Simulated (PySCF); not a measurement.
Al(F)2(Cl)(OH2) (AlClF2H2O), SMILES O.[Al]([F])([Cl])[F] (of its parts, which are bonded in the computed structure), neutral, multiplicity 1.

Geometry optimised at PBE0-D3(BJ)/def2-SVP.

Method: PBE0-D3(BJ)/def2-SVP (PySCF 2.14.0).

Frequencies are harmonic and unscaled.

| mode | ν (cm⁻¹) | IR (km/mol) | moving atoms (share of kinetic energy) |
|---|---|---|---|
| 1 | 117 | 0.0 | F 46 %, O 30 %, H 19 % |
| 2 | 133 | 13.1 | O 44 %, Cl 20 %, F 18 %, H 12 % |
| 3 | 179 | 0.0 | F 45 %, Cl 21 %, Al 20 %, H 14 % |
| 4 | 225 | 52.0 | F 64 %, Cl 19 %, Al 9 % |
| 5 | 253 | 69.8 | H 86 %, F 12 % |
| 6 | 262 | 102.1 | F 44 %, Al 24 %, O 22 % |
| 7 | 448 | 3.0 | Cl 27 %, Al 22 %, O 21 %, H 19 %, F 11 % |
| 8 | 498 | 275.7 | O 42 %, Al 27 %, H 19 %, Cl 10 % |
| 9 | 567 | 109.5 | H 37 %, F 24 %, Al 21 %, Cl 9 %, O 8 % |
| 10 | 662 | 4.9 | H 76 %, O 14 %, F 10 % |
| 11 | 810 | 193.8 | F 51 %, Al 44 % |
| 12 | 930 | 148.2 | Al 52 %, F 44 % |
| 13 | 1600 | 106.8 | H 93 % |
| 14 | 3793 | 111.9 | H 96 % |
| 15 | 3886 | 222.9 | H 93 % |
